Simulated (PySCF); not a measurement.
ClGeH6NSi, SMILES [NH]([GeH3])[SiH2]Cl. Atoms are numbered in the order given.

```xyz
10

Si    -0.9595    -1.4901     0.0000
Cl     1.0928    -1.8655     0.0000
N     -1.1260     0.2241     0.0000
Ge     0.1973     1.5308     0.0000
H     -1.5369    -2.1436     1.2078
H     -1.5369    -2.1436    -1.2078
H     -2.0715     0.6004     0.0000
H     -0.5770     2.8649     0.0000
H      1.0728     1.4214    -1.2623
H      1.0728     1.4214     1.2623
```

Coordinates come from a B3LYP-D3(BJ)/def2-SVP optimisation. A frequency run showed that this geometry is not a minimum. The structure was generated by enumeration, and PubChem lists no compound with its InChIKey, so it may never have been made. The values are those of a single conformer.

Method: ωB97X/def2-TZVP (PySCF).

ESP charges are fitted to the potential on shells at 1.4 to 2.0 van der Waals radii. Atomic charges (e):

```json
[
 {"atom": "Si1", "Löwdin": "-0.10", "Mulliken": "0.49", "IAO": "1.00", "ESP fit": "0.30", "meta-Löwdin": "0.84"},
 {"atom": "Cl2", "Löwdin": "0.20", "Mulliken": "-0.26", "IAO": "-0.34", "ESP fit": "-0.14", "meta-Löwdin": "-0.32"},
 {"atom": "N3", "Löwdin": "-0.31", "Mulliken": "-0.59", "IAO": "-0.94", "ESP fit": "-0.55", "meta-Löwdin": "-0.80"},
 {"atom": "Ge4", "Löwdin": "0.34", "Mulliken": "0.19", "IAO": "0.66", "ESP fit": "0.21", "meta-Löwdin": "0.53"},
 {"atom": "H5", "Löwdin": "-0.05", "Mulliken": "-0.04", "IAO": "-0.16", "ESP fit": "-0.04", "meta-Löwdin": "-0.13"},
 {"atom": "H6", "Löwdin": "-0.05", "Mulliken": "-0.04", "IAO": "-0.16", "ESP fit": "-0.04", "meta-Löwdin": "-0.13"},
 {"atom": "H7", "Löwdin": "0.17", "Mulliken": "0.24", "IAO": "0.27", "ESP fit": "0.34", "meta-Löwdin": "0.24"},
 {"atom": "H8", "Löwdin": "-0.07", "Mulliken": "0.00", "IAO": "-0.10", "ESP fit": "-0.04", "meta-Löwdin": "-0.08"},
 {"atom": "H9", "Löwdin": "-0.06", "Mulliken": "0.01", "IAO": "-0.11", "ESP fit": "-0.01", "meta-Löwdin": "-0.08"},
 {"atom": "H10", "Löwdin": "-0.06", "Mulliken": "0.01", "IAO": "-0.11", "ESP fit": "-0.01", "meta-Löwdin": "-0.08"}
]
```
